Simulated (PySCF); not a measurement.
Constitutional and geometric isomers with formula C5H8. Isolated molecules, 0 K electronic values unless said otherwise. One relaxed conformer stands for each flexible species; it need not be the lowest. Strings in code marks are SMILES.

The four lowest singlet excitations (Tamm–Dancoff). Calculation: B3LYP-D3(BJ)/def2-TZVP run with PySCF 2.14.0. B3LYP has the VWN-RPA correlation part, as in Gaussian. Excitations are Tamm–Dancoff values on a coarser integration grid. The basis has no diffuse functions, so Rydberg states are missing or too high.

| state | energy (eV) | wavelength (nm) | oscillator strength |
|---|---|---|---|
| S1 | 6.04 | 205 | 0.952 |
| S2 | 6.64 | 187 | 0.001 |
| S3 | 6.80 | 182 | 0.002 |
| S4 | 6.94 | 179 | 0.124 |

**Question.** Which member gives these states?
A. `CCC1C=C1` (C–C–C–C torsion 147°)
B. `CC1=CCC1`
C. `C#CC(C)C`
D. `C=C/C=C\C` (C–C–C–C torsion 180°)

**Answer.** D, `C=C/C=C\C` (C–C–C–C torsion 180°)
